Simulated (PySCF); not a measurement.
Species: C₃H₆O₂Si.
Atom-mapped SMILES: `[O:1]=[C:2]1[O:3][CH2:4][CH2:5][SiH2:6]1` (hydrogens: H7, H8 on C4; H9, H10 on C5; H11, H12 on Si6)

Level of theory: PBE0-D3(BJ)/def2-SVP geometry optimisation, gas phase (PySCF 2.14.0).

Entries marked ? are missing. Bonds in one row agree within 0.01 Å.

| coordinate | value |
| --- | --- |
| O1=C2 | 1.196 Å |
| C2–O3 | ? |
| O3–C4 | ? |
| C4–C5 | ? |
| C5–Si6 | 1.882 Å |
| C2–Si6 | ? |
| C4–H7, C4–H8 | 1.102 Å |
| C5–H9, C5–H10 | 1.101 Å |
| Si6–H11, Si6–H12 | 1.489 Å |
| O1–C2–O3 | 121.1° |
| O1–C2–Si6 | ? |
| O3–C2–Si6 | ? |
| C2–O3–C4 | 116.7° |
| O3–C4–C5 | 111.9° |
| C4–C5–Si6 | ? |
| C2–Si6–C5 | 90.2° |

Q: Fill in the missing values.

A: 
- C2–O3 = 1.359 Å, drawn single (carbonyl carbon to oxygen singly bound to a carbonyl carbon); 0.03 Å below the sum of covalent radii, 1.39 Å.
- O3–C4 = 1.426 Å, drawn single (oxygen singly bound to a carbonyl carbon to sp3 carbon bound to oxygen); 0.01 Å above the sum of covalent radii, 1.42 Å.
- C4–C5 = 1.533 Å, drawn single (sp3 carbon bound to oxygen to sp3 carbon bound to silicon); 0.01 Å above the sum of covalent radii, 1.52 Å.
- C2–Si6 = 1.936 Å, drawn single (carbonyl carbon to SiH2 silicon); 0.10 Å above the sum of covalent radii, 1.84 Å.
- O1–C2–Si6 = 131.0°, at the carbonyl carbon; the outer atoms are 2.866 Å apart.
- O3–C2–Si6 = 107.9°, at the carbonyl carbon, inside a 5-membered ring; the outer atoms are 2.685 Å apart.
- C4–C5–Si6 = 102.0°, at the sp3 carbon bound to silicon, inside a 5-membered ring; the outer atoms are 2.663 Å apart.

Radii are Cordero's, carbon taken as 0.76, 0.73 or 0.69 Å for four, three, and two or fewer neighbours.

Not checked by PBE0-D3(BJ)/def2-SVP frequencies. One conformer, not necessarily the lowest (O1–C2–O3–C4 174°, C2–O3–C4–C5 31°, O3–C4–C5–Si6 -36°, C4–C5–Si6–C2 25°).

Time and hardware: the PBE0-D3(BJ)/def2-SVP geometry optimisation behind this (12 atoms in its input) took 68 s on one thread of Arm Neoverse V1, with a peak memory of 0.51 GiB. The host was shared with other jobs.
